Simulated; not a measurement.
Consider the ligand exchange at a B–S bond: `CSB(O)Cl` + NH₃ → `NB(O)Cl` + CH₃SH.

Program: an electronic-structure code. Geometries: PBE0-D4/def2-TZVP. ΔE: electronic, gas phase. CCSD(T)/CBS adds triple-zeta CCSD(T) − MP2 to the extrapolated MP2 energy (def2 sets, frozen cores). This one scheme is used for every species. DFT in def2-TZVPP. One conformer a species, not always the lowest.

`CSB(O)Cl`:

Cartesian coordinates in Å:
```
C -1.222 0.724 -0.606
S 0.154 -0.191 -1.345
B 1.079 -0.669 0.110
O 0.674 -0.328 1.354
Cl 2.561 -1.613 -0.129
H -1.849 1.066 -1.429
H -1.804 0.079 0.049
H -0.857 1.582 -0.047
H 1.264 -0.649 2.042
```

NH₃:

```xyz
4

N    -0.100    0.263   -0.015
H    -0.316   -0.268   -0.849
H     0.907    0.249    0.094
H    -0.491   -0.244    0.770
```

`NB(O)Cl`:

```xyz
7

N     0.087   -1.063   -0.295
B    -0.122    0.281    0.010
O     0.738    0.950    0.824
Cl   -1.538    1.124   -0.681
H    -0.525   -1.588   -0.890
H     0.871   -1.572    0.074
H     0.490    1.866    0.959
```

CH₃SH:

Cartesian coordinates in Å:
```
C 0.163 0.254 0.387
S -0.129 -0.050 -1.369
H -0.771 0.324 0.942
H 0.676 1.214 0.448
H 0.805 -0.510 0.824
H -0.745 -1.234 -1.232
```

| species | PBE-D4 energy (Eh) |
| --- | --- |
| `CSB(O)Cl` | -998.66682 |
| NH₃ | -56.51101 |
| `NB(O)Cl` | -616.69195 |
| CH₃SH | -438.49793 |

(1) Work out ΔE.

Largest T1 diagnostic among the species: 0.012.

## Answers

(1) ΔE = (-616.69195) + (-438.49793) − (-998.66682) − (-56.51101) = -0.01205 Eh = -7.6 kcal/mol. CCSD(T)/CBS gives -8.8 kcal/mol.

In def2-TZVPP, CCSD(T) changes the Hartree–Fock value by +5.1 kcal/mol (the triples alone add +1.2 kcal/mol) and MP2 changes it by +6.1 kcal/mol. The D4 term adds +1.5 kcal/mol with B3LYP and +0.8 kcal/mol with PBE0; it sums over pairs of atoms, weighted by their polarisabilities, and B3LYP, whose exchange is more repulsive, gets the larger term. From PBE to PBE0 (25 % exact exchange), in def2-TZVPP and without D4, ΔE moves by −1.2 kcal/mol.

B3LYP here is the variant with VWN-RPA as its local correlation; programs differ in this.

Wall-clock times of runs on species here (4 to 9 atoms): PBE0-D4/def2-TZVPP single point (4 runs), 0.35 to 2.9 s each; PBE-D4/def2-TZVPP single point (4 runs), 0.4 to 2.2 s each; PBE0-D4/def2-TZVP vibrational analysis (3 runs), 7.5 to 64 s each; PBE0-D4/def2-TZVP relaxation (4 runs), 2.4 to 28 s each; CCSD(T)/def2-TZVPP single point (4 runs), 1.4 s to 1.7 min each. They ran on 2 to 4 threads of various AMD EPYC, Arm Neoverse and Intel Xeon processors (where recorded). Some hosts were shared, and the program was a development build.
